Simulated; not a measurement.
A set of 12 reactions (isomerisation), with CCSD(T)/CBS values in kJ/mol:

| reaction | ΔE |
| --- | --- |
| `CC(C)C(C)S` → `CCCSCC` | 10.2 |
| `C[C@H]1[SiH2][C@@H]1Cl` → `[SiH3]C/C=C/Cl` | -49.0 |
| `O=S1CC1` → `OCC=S` | -66.7 |
| `N/C=C/CS` → `CNCC=S` | 44.9 |
| `CC(C)CS` → `CCCCS` | 6.0 |
| `CC=C=S` → `CC#CS` | 47.0 |
| `C=C[SiH2][SiH3]` → `C1[SiH2]C[SiH2]1` | -104.6 |
| `CC1BN1` → `[BH3-]C#[N+]C` | 47.5 |
| `C/C(F)=C/N` → `CC(F)C=N` | -1.1 |
| `C[SiH](C)Br` → `[SiH3]CCBr` | 209.0 |
| `O=S1CC1` → `C=C(O)S` | -75.5 |
| `BNCOC` → `CB(O)CN` | -145.5 |

Calculated with an electronic-structure code (gas phase, PBE0-D4/def2-TZVP geometries, no zero-point term in ΔE). CBS: MP2 limit from def2 TZ/QZ plus the TZ coupled-cluster correction, frozen cores. This one scheme is used for every species. Double bonds are as drawn, so ΔE can hold a change between cis and trans. DFT in def2-TZVPP. B3LYP here is the variant with VWN-RPA as its local correlation; programs differ in this. For Br outer-core shells are correlated without core-valence functions, which leaves a few kJ/mol of doubt a bond. Scalar relativity is left out up to krypton. One conformer a species, not always the lowest.

Question: Give the mean, mean absolute and largest difference (level minus CCSD(T)/CBS, kJ/mol) for: PBE-D4, r2SCAN-D4, PBE0-D4, B2PLYP, PBE, r2SCAN, PBE0, B3LYP, MP2/def2-TZVPP, SCS-MP2/def2-TZVPP, CCSD(T)/def2-TZVPP, HF/def2-QZVPP, SCS-MP2/def2-QZVPP, HF/CBS(def2). (Best estimate.)

Answer: the program gave:
```tsv
level	mean	mean absolute	largest
PBE-D4	5.3	10.4	20.3
r2SCAN-D4	4.7	8.9	19.5
PBE0-D4	4.1	6.9	13.1
B2PLYP	-0.9	5.4	-16.5
PBE	4.8	11.4	20.0
r2SCAN	4.6	9.0	19.5
PBE0	3.6	7.3	12.9
B3LYP	-0.9	10.4	-22.5
MP2/def2-TZVPP	-0.1	3.8	-15.6
SCS-MP2/def2-TZVPP	-2.5	4.0	-10.0
CCSD(T)/def2-TZVPP	-2.9	5.5	-11.7
HF/def2-QZVPP	-8.5	16.8	-34.6
SCS-MP2/def2-QZVPP	-0.8	3.3	-6.9
HF/CBS(def2)	-8.4	16.7	-34.0
```

The largest T1 diagnostic in the set is 0.017, for `O=S1CC1` (customary mark 0.02).

CCSD(T)/CBS is a level of theory with its own doubt, and the functionals carry their triple-zeta basis error, so these figures describe this set and don't rank the functionals.

Wall times of runs on species here (8 to 18 atoms): PBE-D4/def2-TZVPP single point (23 runs), 1.4 to 24 s each on 2 to 4 threads, plus one NVIDIA H100 GPU for 3 of the runs; r2SCAN-D4/def2-TZVPP single point (23 runs), 2.4 to 19 s each on 2 to 4 threads, plus one NVIDIA H100 GPU for 3 of the runs; PBE0-D4/def2-TZVP relaxation (23 runs), 12 to 45 s each on 2 to 4 threads, plus one NVIDIA H100 GPU for 3 of the runs; PBE0-D4/def2-TZVP vibrational analysis (13 runs), 62 s to 11 min each on 2 to 4 threads. They ran on various AMD EPYC, Arm Neoverse and Intel Xeon processors (where recorded). Some hosts and some GPUs were shared, and the program was a development build.
